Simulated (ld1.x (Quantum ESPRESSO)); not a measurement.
Scattering properties, ultrasoft potential for arsenic

arsenic (As), ultrasoft, made with ld1.x (Quantum ESPRESSO) 7.5 (BLYP, scalar-relativistic). Core [Ne], reference 3s2 3p6 3d10 4s1 4p4. Waves: 3s (bound): rcut 0.80, rcutus 0.95 bohr; 4s (bound): rcut 0.80, rcutus 0.95 bohr; 3p (bound): rcut 0.85, rcutus 0.95 bohr; 4p (bound): rcut 0.85, rcutus 0.95 bohr; 3d (bound): rcut 0.70, rcutus 0.75 bohr; 3d channel at 0.8 Ry: rcut 0.70, rcutus 0.75 bohr. Local part: all-electron potential smoothed inside 0.70 bohr (lloc = -1). Core correction: none. Augmentation charge: built from norm-conserving waves at rcut, not smoothed further.

The phase is arctan(r·u′/u) with u = r·R(r), unwrapped; energies in Ry, scanned from -16 to 5 Ry. A pole is an energy at which the radial function vanishes at the test radius. The pseudo phase is shifted by a multiple of π to meet the all-electron one at the reference energy, and phase errors are pseudo minus all-electron; the curves can meet again beyond the range given. Levels narrower than the energy grid can be missing from the lists of poles.

Question: For each channel, where are the poles, and over which energies does the pseudopotential scatter like the atom?

Answer:

```tsv
channel	radius (bohr)	reference energy (Ry)	poles, all-electron	poles, pseudo	unbroken range about the reference energy with phases within 0.05 rad	phase error 1 Ry above the reference energy (rad)
s	1.05	-1.12	-12.34	-12.74, -5.45	not even at the reference energy	+0.183
p	1.05	-0.42	-7.89	-8.27, -2.53	not even at the reference energy	+0.139
d	1.05	-3.10	-0.80	-1.14	not even at the reference energy	-0.067
```

A Bessel basis up to 400 Ry misses an occupied level by 3.69 Ry, so cutoffs and ghosts were not judged. Its overlap operator is not positive definite in a basis up to 400 Ry (lowest eigenvalue p -0.13), so the file is unfit for use: the generalised eigenproblem breaks down once the basis is large enough, and its test numbers describe a broken file. The potential misses its own reference levels by up to 4.6 eV, so it is not fit for use.

Phases in the s channel:

```json
{"E (Ry)": "-16.00", "all-electron": "0.567", "pseudo": "3.372"}
{"E (Ry)": "-15.52", "all-electron": "0.097", "pseudo": "2.753"}
{"E (Ry)": "-15.04", "all-electron": "-0.550", "pseudo": "2.230"}
{"E (Ry)": "-14.56", "all-electron": "-1.014", "pseudo": "1.938"}
{"E (Ry)": "-14.08", "all-electron": "-1.260", "pseudo": "1.777"}
{"E (Ry)": "-13.60", "all-electron": "-1.398", "pseudo": "1.678"}
{"E (Ry)": "-13.12", "all-electron": "-1.484", "pseudo": "1.611"}
{"E (Ry)": "-12.64", "all-electron": "-1.542", "pseudo": "1.561"}
{"E (Ry)": "-12.16", "all-electron": "-1.585", "pseudo": "1.523"}
{"E (Ry)": "-11.68", "all-electron": "-1.619", "pseudo": "1.491"}
{"E (Ry)": "-11.20", "all-electron": "-1.645", "pseudo": "1.463"}
{"E (Ry)": "-10.72", "all-electron": "-1.668", "pseudo": "1.437"}
{"E (Ry)": "-10.24", "all-electron": "-1.687", "pseudo": "1.412"}
{"E (Ry)": "-9.76", "all-electron": "-1.704", "pseudo": "1.386"}
{"E (Ry)": "-9.28", "all-electron": "-1.719", "pseudo": "1.356"}
{"E (Ry)": "-8.80", "all-electron": "-1.733", "pseudo": "1.320"}
{"E (Ry)": "-8.32", "all-electron": "-1.746", "pseudo": "1.269"}
{"E (Ry)": "-7.84", "all-electron": "-1.758", "pseudo": "1.182"}
{"E (Ry)": "-7.36", "all-electron": "-1.770", "pseudo": "0.971"}
{"E (Ry)": "-6.88", "all-electron": "-1.782", "pseudo": "0.032"}
{"E (Ry)": "-6.40", "all-electron": "-1.794", "pseudo": "-1.204"}
{"E (Ry)": "-5.92", "all-electron": "-1.805", "pseudo": "-1.473"}
{"E (Ry)": "-5.44", "all-electron": "-1.817", "pseudo": "-1.573"}
{"E (Ry)": "-4.96", "all-electron": "-1.829", "pseudo": "-1.626"}
{"E (Ry)": "-4.48", "all-electron": "-1.841", "pseudo": "-1.661"}
{"E (Ry)": "-4.00", "all-electron": "-1.854", "pseudo": "-1.687"}
{"E (Ry)": "-3.52", "all-electron": "-1.867", "pseudo": "-1.708"}
{"E (Ry)": "-3.04", "all-electron": "-1.881", "pseudo": "-1.725"}
{"E (Ry)": "-2.56", "all-electron": "-1.895", "pseudo": "-1.740"}
{"E (Ry)": "-2.08", "all-electron": "-1.911", "pseudo": "-1.754"}
{"E (Ry)": "-1.60", "all-electron": "-1.927", "pseudo": "-1.767"}
{"E (Ry)": "-1.12", "all-electron": "-1.945", "pseudo": "-1.779"}
{"E (Ry)": "-0.64", "all-electron": "-1.964", "pseudo": "-1.791"}
{"E (Ry)": "-0.16", "all-electron": "-1.986", "pseudo": "-1.803"}
{"E (Ry)": "0.32", "all-electron": "-2.009", "pseudo": "-1.815"}
{"E (Ry)": "0.80", "all-electron": "-2.035", "pseudo": "-1.827"}
{"E (Ry)": "1.28", "all-electron": "-2.063", "pseudo": "-1.839"}
{"E (Ry)": "1.76", "all-electron": "-2.095", "pseudo": "-1.851"}
{"E (Ry)": "2.24", "all-electron": "-2.132", "pseudo": "-1.864"}
{"E (Ry)": "2.72", "all-electron": "-2.173", "pseudo": "-1.877"}
{"E (Ry)": "3.20", "all-electron": "-2.220", "pseudo": "-1.891"}
{"E (Ry)": "3.68", "all-electron": "-2.275", "pseudo": "-1.905"}
{"E (Ry)": "4.16", "all-electron": "-2.339", "pseudo": "-1.920"}
{"E (Ry)": "4.64", "all-electron": "-2.413", "pseudo": "-1.937"}
```

Timing: the calculation behind this took 9.3 s (wall time) on one thread (processor not recorded).
